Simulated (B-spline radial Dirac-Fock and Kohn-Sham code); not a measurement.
K-line shifts caused by a second vacancy in Cm

System: neutral curium in the configuration [Rn] 5f7 6d1 7s2.

The run's input, task.json:

```json
{"items": [{
  "Z": 96,
  "q": 0,
  "cfg": [[1, 0, 2], [2, 0, 2], [2, 1, 6], [3, 0, 2], [3, 1, 6], [3, 2, 10], [4, 0, 2], [4, 1, 6], [4, 2, 10], [4, 3, 14], [5, 0, 2], [5, 1, 6], [5, 2, 10], [5, 3, 7], [6, 0, 2], [6, 1, 6], [6, 2, 1], [7, 0, 2]],
  "A": 247,
  "rrms": 5.8153,
  "do": ["binding", "quiet", "double"]
}]}
```

Launch: `python xray_run.py task.json out`

These are calculated numbers from a B-spline atomic structure program; the model is multi-electron Dirac-Fock with separately optimised hole states, Breit and Lamb-shift corrections added in first order. Each two-hole energy is an average over J within one jj subconfiguration, not an observable level; in light atoms, where LS coupling holds, the j-resolved values are not observed lines, and for a K spectator the Kα1 hypersatellite is nearly forbidden. Correlation energy is missing from these numbers.

Lines without a spectator: Kα2 (K-L2) 104577.4 eV, Kα1 (K-L3) 109259.8 eV, Kβ3 (K-M2) 122282.7 eV, Kβ1 (K-M3) 123382.7 eV. Shifts in eV with one spectator hole (a dash: not computed, or left out as unreliable):

```csv
spectator hole,Kα2,Kα1,Kβ3,Kβ1
K (1s),+1515.5,+1726.3,+1992.4,+2043.4
L2 (2p1/2),+219.7,+325.5,–,+547.9
L3 (2p3/2),+114.6,+144.9,+323.1,–
M2 (3p1/2),–,+57.1,+94.0,+113.2
M3 (3p3/2),+19.96,–,+62.2,+66.4
M4 (3d3/2),+5.46,+3.54,–,–
M5 (3d5/2),-1.06,+5.13,–,–
```
